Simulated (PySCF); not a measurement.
Si(F)(Me)(SiH3)2 (CH9FSi3), SMILES C[Si](F)([SiH3])[SiH3]. Heavy atoms are numbered as in [CH3:1][Si:2]([F:3])([SiH3:4])[SiH3:5]. Hydrogens are named by the atom that carries them.

Coordinates come from a PBE0-D3(BJ)/def2-SVP optimisation.

These are M06-2X/def2-TZVP run with PySCF values and carry that method's errors.

ESP charges are fitted to the potential on shells at 1.4 to 2.0 van der Waals radii. Atomic charges (e), one atom of each kind:

| atom | meta-Löwdin | ESP fit | IAO | Mulliken | Löwdin |
|---|---|---|---|---|---|
| C1 (CH3) | -0.60 | -0.71 | -0.73 | -0.57 | -0.46 |
| Si2 | 0.80 | 0.68 | 0.88 | 0.48 | -0.02 |
| F3 | ___ | -0.33 | -0.56 | -0.35 | -0.04 |
| Si4 (SiH3) | ___ | -0.07 | 0.28 | 0.00 | 0.14 |
| H on C1 | 0.13 | 0.19 | 0.16 | 0.17 | 0.14 |
| H on Si4 | ___ | -0.01 | -0.10 | -0.01 | -0.03 |

Question: Some entries are withheld; supply them. (An estimate is asked for; the answer gives what the named calculation found.)

Answer: 
- F3, meta-Löwdin: -0.53
- Si4 (SiH3), meta-Löwdin: 0.19
- H on Si4, meta-Löwdin: -0.07

Question: Give the Mayer and Wiberg (Löwdin basis) orders of the bonds. (Estimate from the structure and the level; the computed values follow.)

Answer: 
```
bond     Mayer  Wiberg
-------  -----  ------
C1–Si2    0.95    1.22
Si2–F3    1.00    1.62
Si2–Si4   0.94    1.07
Si2–Si5   0.94    1.07
```
